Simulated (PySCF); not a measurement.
# Steps of a relaxation of RaH2

RaH2 (singlet). PySCF 2.14.0, RKS PBE0, Ra CRENBL with ECP78, H def2-SVP; non-relativistic Hamiltonian with scalar-relativistic core potentials where named; density fitting; no spin-orbit coupling. Origin of the start: template. Columns: position (Å) and force (eV/Å). Energies are counted from the last step; some of the 5 steps are shown. Forces carry noise of the integration grid, about 0.01 to 0.03 eV/Å.

Run from Python with OMP_NUM_THREADS=2. Where DIIS fails, smearing, a level shift and second-order steps follow.
It took 1.9 s on 2 threads of Arm Neoverse V1, on a shared host, from the converged density of the start.

```xyz
3
step 0  E = 0.225 eV
Ra    0.0000    0.0000   -0.0093     0.00    0.00    0.23
H     2.3458    0.0000    1.0405    -0.60    0.00   -0.12
H    -2.3458    0.0000    1.0405     0.60    0.00   -0.12
```

```xyz
3
step 1  E = 0.149 eV
Ra    0.0000    0.0000   -0.0648     0.00    0.00    0.23
H     2.2602    0.0000    1.0683    -0.51    0.00   -0.12
H    -2.2602    0.0000    1.0683     0.51    0.00   -0.12
```

```xyz
3
step 3  E = 0.000 eV
Ra    0.0000    0.0000   -0.2216     0.00    0.00   -0.02
H     1.9297    0.0000    1.1467    -0.01    0.00    0.01
H    -1.9297    0.0000    1.1467     0.01    0.00    0.01
```

Task: Where does the relaxation end?

Result: It converges at step 4 in C2v:
```xyz
3
step 4  E = 0
Ra    0.0000    0.0000   -0.2334
H     1.9158    0.0000    1.1526
H    -1.9158    0.0000    1.1526
```

Task: How did the contacts change?

Result: 
```csv
contact,start (Å),end (Å)
Ra1–H2 (H),2.570,2.365
Ra1–H3 (H),2.570,2.365
```
